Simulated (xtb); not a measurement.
FMg (SMILES [F][Mg+]), charge +1, singlet, at a GFN2-xTB geometry (such geometries of metal compounds can be far from the true shape).

The xtb input:
```
$ xtb mol.xyz --gfn 2 --chrg 1 --hess --json

# file mol.xyz
2

Mg    -0.00000000    -0.00000000    -0.74597931
F      0.00000000     0.00000000     0.99463908
```

**Question.** What does this run give for the harmonic frequencies (imaginary ones negative), partial charges in atom order, zero-point energy, HOMO-LUMO gap, total energy?

**Answer.** 
```
Item                                                       Result
----------------------------------------------  -----------------
harmonic frequencies (imaginary ones negative)           548 cm⁻¹
partial charges in atom order                   Mg1 0.86, F2 0.14
zero-point energy                                    0.8 kcal/mol
HOMO-LUMO gap                                             1.84 eV
total energy                                           -4.7520 Eh
```
